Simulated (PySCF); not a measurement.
A species of formula C5H12OP2 has this rotational fingerprint, computed with PBE0/pcSseg-1 in PySCF (dipole) on a GFN2-xTB geometry, gas phase:

| Property | Result |
| --- | --- |
| Rotational constants | A = 1944, B = 1172, C = 958.7 MHz |
| Dipole components | \|μa\| = 0.04 D, \|μb\| = 0.15 D, \|μc\| = 2.20 D |
| Inertial defect | -164.12 u·Å² |
| κ | -0.57 |

Question: Which candidate fits, each taken in the one conformer that was computed?
A. `[CH3:1]/[CH:2]=[CH:3]/[P@@H:4](=[O:5])[CH2:6][PH:7][CH3:8]` with C2–C3–P4–O5 -3°, C3–P4–C6–P7 161°, P4–C6–P7–C8 82°
B. `[CH2:1]=[CH:2][P@@:3]([CH3:4])(=[O:5])[P:6]([CH3:7])[CH3:8]` with C1–C2–P3–C4 -127°, C2–P3–P6–C7 -77°
C. `[CH3:1][P:2]1(=[O:3])[CH2:4][CH2:5][PH:6][CH2:7][CH2:8]1` with C1–P2–C4–C5 65°, P2–C4–C5–P6 65°, C4–C5–P6–C7 -70°, C5–P6–C7–C8 70°
D. `[CH2:1]=[C:2]([CH3:3])[P@@:4]([CH3:5])(=[O:6])[CH2:7][PH2:8]` with C1–C2–P4–C5 57°, C2–P4–C7–P8 -68°, P4–C7–P8–H -42° and 50°

Answer: B. It is C=C[P@@](C)(=O)P(C)C, an asymmetric top, point group C1. The candidates at the same level (rigid rotor, commonest isotopes):

| SMILES | A (MHz) | B (MHz) | C (MHz) | μa (D) | μb (D) | μc (D) | Δ (u·Å²) | point group | rotor |
| --- | --- | --- | --- | --- | --- | --- | --- | --- | --- |
| CP1(=O)CCPCC1 | 2402 | 1079 | 974.5 | 2.74 | 0.00 | 3.55 | -160.21 | Cs | asymmetric top |
| C/C=C/[P@@H](=O)CPC | 3944 | 600.9 | 560.7 | 1.59 | 2.90 | 1.37 | -67.86 | C1 | near-prolate asymmetric top |
| C=C(C)[P@@](C)(=O)CP | 1636 | 1129 | 960.5 | 1.62 | 0.77 | 3.19 | -230.42 | C1 | asymmetric top |
| C=C[P@@](C)(=O)P(C)C | 1944 | 1172 | 958.7 | 0.04 | 0.15 | 2.20 | -164.12 | C1 | asymmetric top |

`CP1(=O)CCPCC1` has A 24 % too high; `C/C=C/[P@@H](=O)CPC` has A 103 % too high; `C=C(C)[P@@](C)(=O)CP` has A 16 % too low. No structure here is proved a minimum.

Cost: 4 timed runs behind this (PBE0/pcSseg-1 NMR shielding; inputs of 20 atoms) needed 35 s to 1.9 min of wall time each, on one thread of various AMD EPYC, Arm Neoverse and Intel Xeon processors (where recorded). Some hosts were shared, so the times are rough.
